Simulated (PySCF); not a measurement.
Al2Br2H4, neutral, multiplicity 1. Atoms are numbered in the order given.

```xyz
8

Al     1.7252     0.0000     0.0143
Al    -1.7252     0.0000     0.0143
Br     0.0000     1.7953    -0.0066
H      2.4367     0.0000    -1.3873
H      2.4012     0.0000     1.4333
Br     0.0000    -1.7953    -0.0066
H     -2.4367     0.0000    -1.3873
H     -2.4012     0.0000     1.4333
```
Charge 0, spin multiplicity 1.

The structure is a stationary point at B3LYP-D3(BJ)/def2-SVP. The isomer is the one that the SMILES or the coordinates give; other isomers of the formula were not compared.

These are CAM-B3LYP/def2-TZVP in PySCF values and carry that method's errors.

Atomic charges (e):

```
atom    Mulliken    IAO  meta-Löwdin
----  ----------  -----  -----------
Al1   (withheld)   0.61         0.50
Al2   (withheld)   0.61         0.50
Br3   (withheld)  -0.20        -0.22
H4    (withheld)  -0.20        -0.14
H5    (withheld)  -0.20        -0.14
Br6   (withheld)  -0.20        -0.22
H7    (withheld)  -0.20        -0.14
H8    (withheld)  -0.20        -0.14
```

**Question.** Complete the blanks. (The exact figures need the calculation; the answer reports its results.)

**Answer.** 
- Al1, Mulliken: 0.42
- Al2, Mulliken: 0.42
- Br3, Mulliken: -0.21
- H4, Mulliken: -0.10
- H5, Mulliken: -0.10
- Br6, Mulliken: -0.21
- H7, Mulliken: -0.10
- H8, Mulliken: -0.10
